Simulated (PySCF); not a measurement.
Structure from NMR data

Molecular formula: C5H7N3O. Simulated spectra:

1H NMR (400 MHz, computed): δ 10.29 (s, 1H), 3.91 (s, 3H), 2.60 (s, 3H).

13C{1H} NMR (computed): δ 189.2 (CH), 158.6 (C), 156.4 (C), 33.0 (CH3), 12.4 (CH3).

PySCF 2.14.0 with density-fitted response routines calculation with GFN2-xTB structure and GIAO PBE0/pcSseg-1 shieldings; no solvent, averaged over atoms made equivalent by symmetry, fast rotation or ring inversion, one conformer, no relativistic terms.

Scale: TMS for 1H (σref 31.72), 13C (σref 186.93) (reference shieldings calculated alike).

Question: Which candidate is it?
A. Cc1nnc(C=O)n1C
B. Cc1nnn(C)c1C=O
C. Cc1nn(C)nc1C=O
D. CC(=O)n1cc(C)nn1
E. C=N[C@H](C)c1ncno1

Answer: A. 

- Rings plus π bonds: 4 (1 ring in the answer).
- 5 carbon signals for 5 carbons: no two carbons are equivalent.
- Carbon types of the structure: 2 × C, 1 × CH, 2 × CH3, which accounts for all hydrogens.
- δC 189.2: aldehyde carbonyl carbon; the double bond to the heteroatom, with no lone-pair donor beside it, deshields it most.
- δC 158.6, 156.4: substituted aromatic carbon next to a ring nitrogen.
- δC 12.4: methyl carbon on an aromatic ring; a saturated carbon with 1 carbon neighbour and no heteroatom attached.
- δH 10.29: hydrogen on an aldehyde carbonyl carbon; the C=O anisotropy and electron withdrawal place aldehyde protons far downfield.
- δH 3.91: hydrogen on a methyl carbon bonded to N; its carbon carries N, which withdraws density.

The others: Cc1nnn(C)c1C=O has carbons computed at 183.2, 156.5, 137.2, 39.0, 12.8; C=N[C@H](C)c1ncno1 would give 5 signals for carbon-bound and other non-exchanging H, not 3; Cc1nn(C)nc1C=O has carbons computed at 190.7, 154.8, 149.4, 41.7, 15.0; CC(=O)n1cc(C)nn1 has carbons computed at 173.9, 149.1, 126.4, 25.0, 13.3.

Shifts are as computed. Against solution values, carbons near 30 ppm lie about +3 ppm off and those near 130 ppm about +5 ppm. Of 1211 compounds with measured shifts, 218 miss one by over three times the rms of a fit or turn the order of signals round; such compounds aren't used in these exercises. Multiplicities follow the n + 1 count of equivalent neighbours, as no J values were calculated; m marks all less simple cases, F and P coupling included.

Timing: 5 timed runs behind this (PBE0/pcSseg-1 NMR shielding; inputs of 16 atoms) needed 27 to 74 s of wall time each (median 32 s), on one thread of various Arm Neoverse and Intel Xeon processors (where recorded). Some hosts were shared with other jobs, which can slow a run.
